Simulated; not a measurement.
Lu, 71 electrons, occupied as [Xe] 4f14 5d3 (not the ground configuration). Calculated with a radial shooting solver on a logarithmic mesh with Libxc functionals: scalar-relativistic Kohn-Sham, PBEsol, spin-unpolarised, spherical densities, finite nucleus; Fermi nuclear charge, rms radius 5.37 fm.

Normalised radial functions P(r) = r R(r), r in bohr:

r,4s,5d
0.003957,0.3484,0.0001
0.006343,0.4191,0.0004
0.01009,0.4228,0.0012
0.01617,0.2709,0.0042
0.02572,-0.1003,0.0129
0.04124,-0.5713,0.0360
0.06611,-0.5898,0.0821
0.1051,0.2971,0.1311
0.1686,1.0005,0.0978
0.2703,-0.3339,-0.0850
0.4298,-1.7102,-0.2066
0.6891,-0.9353,0.0044
1.096,-0.1324,0.3590
1.757,-0.0033,0.5366
2.817,0.0000,0.4888
4.48,0.0000,0.3469
7.182,0.0000,0.1738
11.42,0.0000,0.0512

4s: eigenvalue -483.60 eV, 3 radial nodes at r = 0.0232, 0.0931, 0.250 bohr, <r> = 0.478 bohr, 90 % of the charge inside 0.687 bohr. 5d: eigenvalue -1.205 eV, 2 radial nodes at r = 0.224, 0.685 bohr, <r> = 3.41 bohr, 90 % of the charge inside 6.05 bohr.

The calculation behind this took 0.21 s of wall time on one thread (processor not recorded).
